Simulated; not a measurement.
Saddle point of CH₂BrClF (charge -1), singlet ([CH₂BrF ([F][CH2][Br]) + Cl]⁻ → [CH₂ClF ([F][CH2][Cl]) + Br]⁻; bonds formed: C2–Cl4; bonds broken: Br1–C2), PBE0-D4/def2-TZVPD structure:

```xyz
6
angstrom
Br -0.9387 -2.2618 0.0762
C -0.0011 -0.0042 -0.0688
F 0.0635 0.1210 -1.3688
Cl 0.8884 2.1542 0.5089
H 0.8720 -0.3687 0.4349
H -0.8841 0.3596 0.4177
```

Energies are electronic, without zero-point energy. Barriers and step energies count from the start structure reached by relaxing down the imaginary mode; all methods use the PBE0-D4 structures, on which another method's saddle can fall below an end. Computed with an electronic-structure code (basis: def2-TZVPPD, with def2-QZVPPD for the basis limit); correlated methods freeze the cores. Filled d shells of the heavier atoms are correlated. The def2 sets are not built for correlating such inner shells, so the correlated values are less sure here. B3LYP uses VWN-RPA correlation. Extrapolation: Hartree–Fock as exp(−7.88 √X), correlation as X^−2.97.

| method | barrier (kcal/mol) | step energy (kcal/mol) |
| --- | --- | --- |
| SPW92 | 3.59 | -7.26 |
| PBE-D4 | 4.50 | -6.69 |
| BLYP-D4 | 3.47 | -5.93 |
| r2SCAN-D4 | 4.75 | -7.46 |
| B97M-V | 7.95 | -6.68 |
| PBE0-D4 | 7.99 | -8.11 |
| B3LYP-D4 | 6.49 | -7.22 |
| r2SCAN0-D4 | 7.79 | -8.51 |
| BHLYP-D4 | 9.90 | -8.65 |
| CAM-B3LYP-D4 | 10.02 | -8.09 |
| wB97X-V | 12.02 | -8.44 |
| wB97M-V | ? | -8.24 |
| B2PLYP | 8.80 | -7.57 |
| PBE-QIDH | 11.08 | -8.54 |
| RPA on PBE | ? | -6.88 |
| HF | ? | -10.77 |
| MP2 | 13.09 | -7.21 |
| CCSD | 13.56 | -7.79 |
| CCSD(T) | 11.93 | -7.35 |

Task: Fill in the withheld barriers. (An estimate is asked for; the value comes from the calculation.)

Result: The calculation gives: RPA on PBE 10.01; HF 12.84; wB97M-V 10.62 kcal/mol. Each is the energy of the saddle less that of the start structure, by the same method.

For comparison, the barrier by CCSD(T) at an estimated basis limit (MP2 extrapolated from triple and quadruple zeta, plus CCSD(T) − MP2 in triple zeta) is 11.41 kcal/mol.

The T1 diagnostic stays at or below 0.015. The start structure is not quite a true minimum (one mode of 62i cm⁻¹). The end structure is not quite a true minimum (one mode of 50i cm⁻¹).

Labels in which every atom is bracketed show which atoms are joined, not bond orders.

For scale, one of the runs: CCSD(T)/def2-TZVPPD, 219 basis functions, launched by `dft run in.yaml --threads 4 --pin off --events-out ev --progress --plain --max-ram 9574MiB`. The run took 78 s on 4 CPU threads of a Oxide Virtual Turin-like (shared host), with 3.5 GiB of host memory at its peak.
